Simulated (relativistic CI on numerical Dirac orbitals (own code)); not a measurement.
## Energy levels of Sg69+

Computed by Dirac-Coulomb-Breit CI, orbitals from a KLI potential per configuration, QED by a radiative potential, unscaled Slater integrals (own radial code, finite nucleus).

Configurations in the expansion (outside the closed core [Ar] 3d10): 4s2 4p6 4d, 4s2 4p6 4f, 4s2 4p5 4d2, 4s2 4p5 4d 4f, 4s 4p6 4d2, 4s 4p6 4d 4f, 4s2 4p6 5s, 4s2 4p6 5p, 4s2 4p6 5d, 4s2 4p5 4d 5s, 4s2 4p6 5f, 4p6 4d2 4f, 4s2 4p6 5g, 4s 4p6 4f 5s, 4s2 4p5 4d 5p, 4s2 4p5 4d 5d, 4s 4p6 4d 5s, 4p6 4d3, 4p5 4d4, 4p5 4d3 4f, 4p6 4d 4f2, 4p6 4f3, 4p5 4d2 4f2, 4p5 4d 4f3, 4p6 4f2 5s, 4s 4p6 4f2, 4s 4p5 4f3, 4s 4p6 4f 5p, 4s 4p5 4f2 5p, 4p6 4f2 5p. Double excitations out of closed p, d and f shells are left out; levels of such configurations are missing from the list, as are those of other unlisted configurations, and high levels can miss mixing partners. These lack a partner that the ground configuration has and come out too high: 4s2 4p5 4d 5s, 4s2 4p5 4d 5p, 4s2 4p5 4d 5d, 4s2 4p6 5d, 4s2 4p6 5f.

The lowest level is 4s2 4p6 4d 2D_3/2, with 100 % of that term; Hund's rules for 4s2 4p6 4d give 2D with J = 3/2, in agreement.

| No. | Configuration | Term | J | E (10³ cm⁻¹) | % | Next component (%) | Landé g | Lifetime (s) |
| --- | --- | --- | --- | --- | --- | --- | --- | --- |
| 1 | 4s2 4p6 4d | 2D | 3/2 | 0.0 | 100 |  | 0.787 |  |
| 2 | 4s2 4p6 4d | 2D | 5/2 | 1004.9 | 100 |  | 1.189 | 9.27e-08 |
| 3 | 4s2 4p5 4d2 | 4D° | 3/2 | 2225.1 | 34 | 27 4F° | 0.941 | 9.43e-11 |
| 4 | 4s2 4p5 4d2 | 4D° | 1/2 | 2257.6 | 77 | 21 2P° | 0.181 | 1.56e-11 |
| 5 | 4s2 4p5 4d2 | 4F° | 5/2 | 2277.6 | 32 | 24 2D° | 0.997 | 2.81e-11 |
| 6 | 4s2 4p5 4d2 | 2G° | 7/2 | 2288.8 | 35 | 28 2F° | 1.015 | 9.39e-08 |
| 7 | 4s2 4p5 4d2 | 2P° | 3/2 | 2412.7 | 36 | 18 4P° | 1.310 | 7.60e-11 |
| 8 | 4s2 4p5 4d2 | 4D° | 5/2 | 3187.1 | 47 | 21 4P° | 1.265 | 6.06e-10 |
| 9 | 4s2 4p5 4d2 | 4G° | 9/2 | 3226.1 | 69 | 20 2G° | 1.163 | 6.95e-08 |
| 10 | 4s2 4p5 4d2 | 4F° | 7/2 | 3242.0 | 42 | 31 4D° | 1.237 | 3.18e-11 |
| 11 | 4s2 4p5 4d2 | 4D° | 3/2 | 3271.9 | 47 | 34 2D° | 1.096 | 1.56e-11 |
| 12 | 4s2 4p5 4d2 | 4P° | 5/2 | 3276.1 | 37 | 34 2F° | 1.197 | 3.01e-11 |
| 13 | 4s2 4p5 4d2 | 2H° | 11/2 | 3287.7 | 75 | 24 4G° | 1.123 | 5.64e-05 |
| 14 | 4s2 4p5 4d2 | 2G° | 7/2 | 3296.3 | 45 | 30 2F° | 1.067 | 7.93e-10 |
| 15 | 4s2 4p5 4d2 | 2S° | 1/2 | 3327.9 | 36 | 29 4P° | 1.619 | 6.33e-09 |
| 16 | 4s2 4p5 4d2 | 2G° | 7/2 | 3363.2 | 34 | 33 2F° | 1.118 | 8.75e-11 |
| 17 | 4s2 4p5 4d2 | 4D° | 5/2 | 3367.1 | 46 | 40 2D° | 1.233 | 3.90e-11 |
| 18 | 4s2 4p5 4d2 | 4S° | 3/2 | 3388.5 | 38 | 28 2D° | 1.465 | 5.83e-11 |
| 19 | 4s2 4p5 4d2 | 2G° | 9/2 | 3396.6 | 65 | 20 2H° | 1.088 | 1.70e-06 |
| 20 | 4s2 4p5 4d2 | 2F° | 5/2 | 3440.1 | 48 | 38 4s2 4p6 4f 2F° | 0.879 | 1.30e-12 |
| 21 | 4s2 4p5 4d2 | 2D° | 3/2 | 3572.4 | 47 | 24 4F° | 0.865 | 2.44e-13 |
| 22 | 4s2 4p5 4d2 | 2P° | 1/2 | 3641.1 | 74 | 20 4D° | 0.625 | 2.08e-13 |
| 23 | 4s2 4p6 4f | 2F° | 5/2 | 3870.3 | 60 | 31 4s2 4p5 4d2 2F° | 0.865 | 1.52e-13 |
| 24 | 4s2 4p6 4f | 2F° | 7/2 | 3969.2 | 88 | 6 4s2 4p5 4d2 2F° | 1.148 | 3.66e-12 |
| 25 | 4s2 4p5 4d2 | 4G° | 11/2 | 4224.8 | 75 | 24 2H° | 1.217 | 5.06e-08 |
| 26 | 4s2 4p5 4d2 | 2D° | 5/2 | 4267.3 | 53 | 19 4P° | 1.205 | 3.20e-10 |
| 27 | 4s2 4p5 4d2 | 4F° | 9/2 | 4291.1 | 52 | 41 2G° | 1.202 | 4.58e-08 |
| 28 | 4s2 4p5 4d2 | 2F° | 7/2 | 4330.5 | 48 | 40 4D° | 1.234 | 3.02e-12 |
| 29 | 4s2 4p5 4d2 | 2P° | 1/2 | 4348.0 | 60 | 26 2S° | 1.094 | 8.37e-11 |
| 30 | 4s2 4p5 4d2 | 2P° | 3/2 | 4480.7 | 55 | 23 2D° | 1.281 | 1.34e-09 |

Energies count from the lowest computed level; ° marks odd parity; lifetimes are radiative, by E1, M1, E2, M2, E3 decay to levels of this space only.

The mean weight of the leading LS term, summed over parents, in these 30 levels is 55 %, and that of the leading jj configuration (from the same eigenvectors) 96 %, so jj coupling describes them better and the LS labels are nominal.

At this charge energies of transitions that change n are usually good to better than 1 %, and those within a shell (Δn = 0) to a few per cent.

LS names give the leading component of a level, which can be under half, so a name can repeat, a term be missing and a line seem to break the LS rules.

Timing: the run behind this needed 15 s of wall time on one thread of Intel Xeon 6975P-C (Granite Rapids). The host was shared with other jobs, which can slow a run.
